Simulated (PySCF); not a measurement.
A PySCF script (with the pyscf-properties extension) for the NMR shieldings of SMILES [H]/N=C/[C@@H](C1CC1)[C@H]1C[SiH2]1, C₇H₁₃NSi, on a GFN2-xTB geometry:

```python
import basis_set_exchange as bse
import numpy as np
from pyscf import gto, dft
from pyscf.prop import nmr

atoms = """
N    -0.568873    2.307282    1.214856
C    -0.176370    1.566987    0.281652
C    -0.179504    0.081428    0.447221
C    -1.097298   -0.526924   -0.601751
C    -2.582771   -0.433133   -0.427858
C    -1.891090   -1.752852   -0.268411
C     1.211444   -0.524522    0.340788
C     2.103209   -0.187155   -0.865168
Si    2.803042    0.387836    0.786345
H    -0.556513    3.307289    1.021675
H     0.159478    1.929294   -0.699984
H    -0.581102   -0.133336    1.443053
H    -0.709559   -0.451221   -1.611116
H    -3.199070   -0.273141   -1.299828
H    -2.949169    0.058626    0.460424
H    -2.027986   -2.502110   -1.033640
H    -1.802699   -2.161656    0.726909
H     1.168041   -1.588910    0.554535
H     1.713855    0.534256   -1.569410
H     2.531171   -1.036015   -1.380987
H     3.884031   -0.382695    1.372937
H     2.737323    1.800056    1.106907
"""
names = dict.fromkeys(["N", "C", "Si", "H"], "pcSseg-1")
basis = {el: gto.basis.parse(bse.get_basis(n, elements=[el], fmt="nwchem")) for el, n in names.items()}
mol = gto.M(atom=atoms, basis=basis, charge=0, verbose=0)
mf = dft.RKS(mol, xc="PBE0")
mf.grids.level = 2
mf.grids.alignment = dft.numint.BLKSIZE   # the property module wants whole blocks of grid points
mf.conv_tol = 1e-9
mf.kernel()

calc = nmr.RKS(mf)   # GIAO
C = mf.mo_coeff
Co = C[:, mf.mo_occ > 0]
resp = mf.gen_response(singlet=True, hermi=2)
def vind(x):   # induced exchange potential for any number of trial vectors
    d = np.einsum("pi,xij,qj->xpq", C, 2 * x.reshape(-1, C.shape[1], Co.shape[1]), Co, optimize=True)
    return np.einsum("xpq,pi,qj->xij", resp(d - d.transpose(0, 2, 1)), C, Co, optimize=True).ravel()
mo1, _ = nmr.rhf.solve_mo1(calc, with_cphf=vind)
sigma = calc.kernel(mo1)
for i, s in enumerate(sigma):   # ppm
    print("%2d %-2s %9.2f" % (i, mol.atom_pure_symbol(i), np.trace(s) / 3))
```

Q: Give the expected output.

A: 
```
 0 N     -92.65
 1 C       7.60
 2 C     128.65
 3 C     169.86
 4 C     181.42
 5 C     180.04
 6 C     172.32
 7 C     191.05
 8 Si    497.91
 9 H      20.95
10 H      23.63
11 H      30.01
12 H      30.60
13 H      31.25
14 H      31.43
15 H      31.07
16 H      31.40
17 H      30.13
18 H      30.97
19 H      30.95
20 H      29.10
21 H      29.25
```

These numbers come from an equivalent density-fitted implementation of the same equations, which agrees with the script to about 0.01 ppm for H and up to a few tenths of a ppm for heavy atoms, so last digits may differ.

Q: Turn these shieldings into chemical shifts. References, each an isolated molecule treated in the same way: 15N (267.73 ppm) against NH3; 13C (186.93 ppm), 29Si (349.16 ppm), 1H (31.72 ppm) against TMS.

A: Averaging equivalent atoms: N 0: 360.4; C 1: 179.3; C 2: 58.3; C 3: 17.1; C 6: 14.6; C 5: 6.9; C 4: 5.5; C 7: -4.1; Si 8: -148.8; H 9: 10.76; H 10: 8.09; H 20: 2.62; H 21: 2.47; H 11: 1.70; H 17: 1.59; H 12: 1.12; H 19: 0.77; H 18: 0.75; H 15: 0.65; H 13: 0.47; H 16: 0.32; H 14: 0.28 ppm. Experimental scales use liquid or dissolved standards, which lie at an offset from isolated NH3 (liquid NH3: subtract about 20 ppm). Unscaled 15N shifts of sp2 nitrogen come out 20 to 40 ppm too high even then.

Size and cost of the density-fitted run: 225 basis functions, 95 s wall time on 1 thread of an Arm Neoverse N1, shared host; peak memory 1 GiB.
